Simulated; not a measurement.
Reactions of CH6ClNOSi (`CO[SiH](N)Cl`).

Gas-phase electronic energies from the program, PBE0-D4/def2-TZVP geometries. CCSD(T)/CBS is the MP2 limit (def2-TZVPP, def2-QZVPP) plus CCSD(T) − MP2 in def2-TZVPP, frozen cores. This one scheme is used for every species. For Br, Ge outer-core shells are correlated without core-valence functions, which leaves a few kJ/mol of doubt a bond. Scalar relativity is left out up to krypton. Each species was taken in one conformer, which may not be the lowest.

| reaction | MP2/CBS(def2) (eV) |
| --- | --- |
| `CO[SiH](N)Cl` + `CBCl` → `CO[SiH](Cl)Cl` + `CBN` | -0.81 |
| `CO[SiH](N)Cl` + `C=[C](C)[AlH][CH3]` → `CO[SiH](C)N` + `C=[C](Cl)[AlH][CH3]` | 1.26 |
| `CO[SiH](N)Cl` + disilane → `CO[SiH]([SiH3])Cl` + `N[SiH3]` | 0.33 |
| `CO[SiH](N)Cl` + `[NH2][GeH2][OH]` → `[NH2][GeH2][O][SiH](N)Cl` + CH₃OH | -0.31 |
| `CO[SiH](N)Cl` + GeH₄ → `N[SiH](Cl)[GeH3]` + CH₃OH | 1.06 |
| `CO[SiH](N)Cl` + HBr → `CBr` + `N[SiH](O)Cl` | -0.49 |
| `CO[SiH](N)Cl` + `O[SiH](Cl)[SiH2]F` → `CO[Si@H](Cl)[Si@H](O)Cl` + `N[SiH2]F` | -0.15 |
| `CO[SiH](N)Cl` + `BO[SiH2]N` → `N[SiH2]O[SiH](N)Cl` + `BOC` | -0.31 |
| `CO[SiH](N)Cl` + `C#CC(=C)[SiH3]` → `C#C[SiH](Cl)OC` + `C=C(N)[SiH3]` | 0.78 |
| `CO[SiH](N)Cl` + `N[SiH2]C[SiH](N)F` → `CO[Si@@H](N)[Si@H](N)F` + `N[SiH2]CCl` | 2.46 |

Question: Give the CCSD(T)/CBS values in the same order. (Best estimate.)

Answer: the program gave: -0.80, 1.22, 0.34, -0.32, 1.03, -0.44, -0.13, -0.32, 0.74, 2.33 eV.

Largest T1 diagnostic: 0.014, for `BOC`.

Wall-clock times of runs on species here (2 to 16 atoms): PBE0-D4/def2-TZVPP single point (30 runs), 0.5 to 14 s each on 2 to 4 threads, plus one NVIDIA H100 GPU for 7 of the runs; PBE0-D4/def2-TZVP vibrational analysis (21 runs), 3.5 s to 3.7 min each on 2 to 4 threads, plus one NVIDIA H100 GPU for one of the runs. They ran on various AMD EPYC, Arm Neoverse and Intel Xeon processors (where recorded). Some hosts and some GPUs were shared, and the program was a development build.
